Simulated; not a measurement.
**Nudged elastic band run: Si40H16F**

The input (input.yaml):

```yaml
crystal:
  lattice:
    - [7.67918, 0.0, 0.0]
    - [0.0, 15.358359, 0.0]
    - [0.0, 0.0, 19.2555]
  atoms:
    - { symbol: H, position: [0.409392, 0.0, 0.0519332] }
    - { symbol: H, position: [0.090608, 0.0, 0.0519332] }
    - { symbol: H, position: [0.909392, 0.0, 0.0519332] }
    - { symbol: H, position: [0.590608, 0.0, 0.0519332] }
    - { symbol: H, position: [0.409392, 0.25, 0.0519332] }
    - { symbol: H, position: [0.090608, 0.25, 0.0519332] }
    - { symbol: H, position: [0.909392, 0.25, 0.0519332] }
    - { symbol: H, position: [0.590608, 0.25, 0.0519332] }
    - { symbol: H, position: [0.409392, 0.5, 0.0519332] }
    - { symbol: H, position: [0.090608, 0.5, 0.0519332] }
    - { symbol: H, position: [0.909392, 0.5, 0.0519332] }
    - { symbol: H, position: [0.590608, 0.5, 0.0519332] }
    - { symbol: H, position: [0.409392, 0.75, 0.0519332] }
    - { symbol: H, position: [0.090608, 0.75, 0.0519332] }
    - { symbol: H, position: [0.909392, 0.75, 0.0519332] }
    - { symbol: H, position: [0.590608, 0.75, 0.0519332] }
    - { symbol: Si, position: [0.25, 0.0, 0.0968814] }
    - { symbol: Si, position: [0.75, 0.0, 0.0968814] }
    - { symbol: Si, position: [0.25, 0.25, 0.0968814] }
    - { symbol: Si, position: [0.75, 0.25, 0.0968814] }
    - { symbol: Si, position: [0.25, 0.5, 0.0968814] }
    - { symbol: Si, position: [0.75, 0.5, 0.0968814] }
    - { symbol: Si, position: [0.25, 0.75, 0.0968814] }
    - { symbol: Si, position: [0.75, 0.75, 0.0968814] }
    - { symbol: Si, position: [0.25563749, 0.1244845, 0.1664793] }
    - { symbol: Si, position: [0.74379339, 0.12485695, 0.16307473] }
    - { symbol: Si, position: [0.24818861, 0.37600538, 0.1689228] }
    - { symbol: Si, position: [0.7491479, 0.37514249, 0.17002269] }
    - { symbol: Si, position: [0.24884574, 0.62513729, 0.16314224] }
    - { symbol: Si, position: [0.75078568, 0.62510132, 0.16323245] }
    - { symbol: Si, position: [0.25011101, 0.87441963, 0.16909765] }
    - { symbol: Si, position: [0.74794276, 0.87466319, 0.1694609] }
    - { symbol: Si, position: [-0.00368272, 0.12592609, 0.22653598] }
    - { symbol: Si, position: [0.50959561, 0.12264316, 0.24212701] }
    - { symbol: Si, position: [-0.00010858, 0.37711583, 0.24176754] }
    - { symbol: Si, position: [0.49688148, 0.38053767, 0.2414667] }
    - { symbol: Si, position: [-8.853e-05, 0.62075968, 0.23119913] }
    - { symbol: Si, position: [0.49966707, 0.61934804, 0.22922047] }
    - { symbol: Si, position: [-0.00059695, 0.8738825, 0.23991722] }
    - { symbol: Si, position: [0.49815385, 0.87257305, 0.24273567] }
    - { symbol: Si, position: [-0.00376989, 0.00510531, 0.30295224] }
    - { symbol: Si, position: [0.48595874, -0.03434311, 0.34232288] }
    - { symbol: Si, position: [0.01214993, 0.24443943, 0.30330696] }
    - { symbol: Si, position: [0.48142577, 0.2537277, 0.30855506] }
    - { symbol: Si, position: [-1.12e-06, 0.50544718, 0.31015199] }
    - { symbol: Si, position: [0.49841929, 0.50707109, 0.31012859] }
    - { symbol: Si, position: [-0.00043904, 0.74475779, 0.30845664] }
    - { symbol: Si, position: [0.49933193, 0.74066957, 0.30510477] }
    - { symbol: Si, position: [0.26649648, 0.06830929, 0.32928804] }
    - { symbol: Si, position: [0.7209532, 0.05753204, 0.33199427] }
    - { symbol: Si, position: [0.24635927, 0.20689724, 0.3777182] }
    - { symbol: Si, position: [0.74423734, 0.20619037, 0.34891222] }
    - { symbol: Si, position: [0.24903852, 0.53070104, 0.380747] }
    - { symbol: Si, position: [0.74948627, 0.53053832, 0.37989957] }
    - { symbol: Si, position: [0.24941197, 0.67443554, 0.34673929] }
    - { symbol: Si, position: [0.74946934, 0.67439282, 0.34637494] }
    - { symbol: F, position: [0.47440673, 0.90078168, 0.4098732] }
magnetization:
  spin_polarized: true
basis:
  ecutwfc: 420.0
kpoints:
  mp_grid: { grid: [2, 1, 1] }
hamiltonian:
  xc: pbe
  dispersion: d3bj
  pseudopotentials: { kind: paw, paw: { folder: soft_1 } }
scf:
  occupations: { method: gaussian, width: 0.05 }
  lower_state_search: "off"
neb:
  images: 5
  f_tol: 0.05
  initial_path: idpp
  max_iterations: 14
  constraints:
    - { sites: [0, 1, 2, 3, 4, 5, 6, 7, 8, 9, 10, 11, 12, 13, 14, 15, 16, 17, 18, 19, 20, 21, 22, 23] }
  final_atoms:
    - { symbol: H, position: [0.409392, 0.0, 0.0519332] }
    - { symbol: H, position: [0.090608, 0.0, 0.0519332] }
    - { symbol: H, position: [0.909392, 0.0, 0.0519332] }
    - { symbol: H, position: [0.590608, 0.0, 0.0519332] }
    - { symbol: H, position: [0.409392, 0.25, 0.0519332] }
    - { symbol: H, position: [0.090608, 0.25, 0.0519332] }
    - { symbol: H, position: [0.909392, 0.25, 0.0519332] }
    - { symbol: H, position: [0.590608, 0.25, 0.0519332] }
    - { symbol: H, position: [0.409392, 0.5, 0.0519332] }
    - { symbol: H, position: [0.090608, 0.5, 0.0519332] }
    - { symbol: H, position: [0.909392, 0.5, 0.0519332] }
    - { symbol: H, position: [0.590608, 0.5, 0.0519332] }
    - { symbol: H, position: [0.409392, 0.75, 0.0519332] }
    - { symbol: H, position: [0.090608, 0.75, 0.0519332] }
    - { symbol: H, position: [0.909392, 0.75, 0.0519332] }
    - { symbol: H, position: [0.590608, 0.75, 0.0519332] }
    - { symbol: Si, position: [0.25, 0.0, 0.0968814] }
    - { symbol: Si, position: [0.75, 0.0, 0.0968814] }
    - { symbol: Si, position: [0.25, 0.25, 0.0968814] }
    - { symbol: Si, position: [0.75, 0.25, 0.0968814] }
    - { symbol: Si, position: [0.25, 0.5, 0.0968814] }
    - { symbol: Si, position: [0.75, 0.5, 0.0968814] }
    - { symbol: Si, position: [0.25, 0.75, 0.0968814] }
    - { symbol: Si, position: [0.75, 0.75, 0.0968814] }
    - { symbol: Si, position: [0.24379337, 0.12485695, 0.16307473] }
    - { symbol: Si, position: [0.75563747, 0.1244845, 0.1664793] }
    - { symbol: Si, position: [0.24914788, 0.37514249, 0.17002269] }
    - { symbol: Si, position: [0.74818859, 0.37600538, 0.1689228] }
    - { symbol: Si, position: [0.25078566, 0.62510132, 0.16323245] }
    - { symbol: Si, position: [0.74884572, 0.62513729, 0.16314224] }
    - { symbol: Si, position: [0.24794274, 0.87466319, 0.1694609] }
    - { symbol: Si, position: [0.75011099, 0.87441963, 0.16909765] }
    - { symbol: Si, position: [0.00959559, 0.12264316, 0.24212701] }
    - { symbol: Si, position: [0.49631726, 0.12592609, 0.22653598] }
    - { symbol: Si, position: [-0.00311854, 0.38053767, 0.2414667] }
    - { symbol: Si, position: [0.4998914, 0.37711583, 0.24176754] }
    - { symbol: Si, position: [-0.00033295, 0.61934804, 0.22922047] }
    - { symbol: Si, position: [0.49991145, 0.62075968, 0.23119913] }
    - { symbol: Si, position: [-0.00184617, 0.87257305, 0.24273567] }
    - { symbol: Si, position: [0.49940303, 0.8738825, 0.23991722] }
    - { symbol: Si, position: [-0.01404128, -0.03434311, 0.34232288] }
    - { symbol: Si, position: [0.49623009, 0.00510531, 0.30295224] }
    - { symbol: Si, position: [-0.01857425, 0.2537277, 0.30855506] }
    - { symbol: Si, position: [0.51214991, 0.24443943, 0.30330696] }
    - { symbol: Si, position: [-0.00158073, 0.50707109, 0.31012859] }
    - { symbol: Si, position: [0.49999886, 0.50544718, 0.31015199] }
    - { symbol: Si, position: [-0.00066809, 0.74066957, 0.30510477] }
    - { symbol: Si, position: [0.49956094, 0.74475779, 0.30845664] }
    - { symbol: Si, position: [0.22095318, 0.05753204, 0.33199427] }
    - { symbol: Si, position: [0.76649646, 0.06830929, 0.32928804] }
    - { symbol: Si, position: [0.24423732, 0.20619037, 0.34891222] }
    - { symbol: Si, position: [0.74635925, 0.20689724, 0.3777182] }
    - { symbol: Si, position: [0.24948625, 0.53053832, 0.37989957] }
    - { symbol: Si, position: [0.7490385, 0.53070104, 0.380747] }
    - { symbol: Si, position: [0.24946932, 0.67439282, 0.34637494] }
    - { symbol: Si, position: [0.74941195, 0.67443554, 0.34673929] }
    - { symbol: F, position: [0.97440671, 0.90078168, 0.4098732] }
  order_check: false
```

Run as:

```bash
$ dft run input.yaml --threads 4 --pin off --max-ram 10240MiB --backend cpu --events-out ev --progress --plain --runs-dir out
```

Output, in part (warnings, iteration lines):

```
WARN: dispersion: an atom stands within reach of a switch of its C6 between two reference coordination numbers of its element: through that C6 alone, e_disp changes by 0.025 eV or more while the distances to its neighbours run over a stretch of 0.05 Å that contains this geometry (sites counted from …
NEB end point (image 0): max|allowed force component| = 8.760e-3 eV/Å (the criterion of neb.relax_end_points is 1.000e-2)
NEB end point (image 6): max|allowed force component| = 8.760e-3 eV/Å (the criterion of neb.relax_end_points is 1.000e-2)
NEB iter   1: max|band force component| = 2.138e0 eV/Å  barrier→ = 3.1610 eV  barrier← = 3.1610 eV  Δτ_max = 0.2000 Å  (105 SCF iters)
NEB iter   2: max|band force component| = 2.139e0 eV/Å  barrier→ = 2.7154 eV  barrier← = 2.7154 eV  Δτ_max = 0.1028 Å  (56 SCF iters)
NEB iter   3: max|band force component| = 1.823e0 eV/Å  barrier→ = 2.4639 eV  barrier← = 2.4639 eV  Δτ_max = 0.2000 Å  (55 SCF iters)
NEB iter   4: max|band force component| = 3.376e0 eV/Å  barrier→ = 1.9756 eV  barrier← = 1.9756 eV  Δτ_max = 0.1047 Å  (55 SCF iters)
NEB iter   5: max|band force component| = 9.916e-1 eV/Å  barrier→ = 1.6413 eV  barrier← = 1.6413 eV  Δτ_max = 0.2000 Å  (50 SCF iters)
NEB iter   6: max|band force component| = 1.443e0 eV/Å  barrier→ = 1.3240 eV  barrier← = 1.3240 eV  Δτ_max = 0.2000 Å  (49 SCF iters)
NEB iter   7: max|band force component| = 1.255e0 eV/Å  barrier→ = 1.0437 eV  barrier← = 1.0437 eV  Δτ_max = 0.1038 Å  (50 SCF iters)
[... lines left out ...]
Error: NEB band did not converge after 14 iterations: max|band force component| = 5.70e-1 eV/Å (threshold 5.0e-2); raise `neb.max_iterations` in a new run, which can start from the last band evaluated (`neb.initial_path`, with `crystal.atoms` and `neb.final_atoms` set to its first and last images), …
```

The run ended unconverged. The band didn't meet its force threshold, so its energies are provisional: the largest band force was still 0.57 eV/Å, and over the last iterations the top moved between 0.59 and 0.80 eV. Inner images lie below an end point, which means an intermediate or an end that isn't the lowest structure nearby. Limits of this set-up: coarse k mesh, thin slab, slab without dipole correction, a typed lattice constant that wasn't relaxed here.

Final band (atoms are numbered from 1 in the order of the input):

| image | path coordinate (Å) | energy (eV) | Si33–Si41 (Å) | Si42–F57 (Å) | Si34–Si42 (Å) |
| --- | --- | --- | --- | --- | --- |
| 0 | 0.00 | 0.00 | 2.37 | 1.64 | 3.09 |
| 1 | 1.35 | 0.03 | 2.38 | 1.64 | 3.02 |
| 2 | 2.71 | 0.80 | 2.39 | 1.84 | 2.42 |
| 3 | 3.91 | -0.47 | 2.36 | 2.91 | 2.34 |
| 4 | 5.12 | 0.18 | 2.40 | 3.27 | 2.36 |
| 5 | 6.34 | 0.29 | 2.85 | 3.71 | 2.40 |
| 6 | 7.55 | 0.00 | 3.09 | 4.50 | 2.37 |

Run time: 20 min on 4 threads of Arm Neoverse V1, on a shared host, peak memory 7.1 GiB.
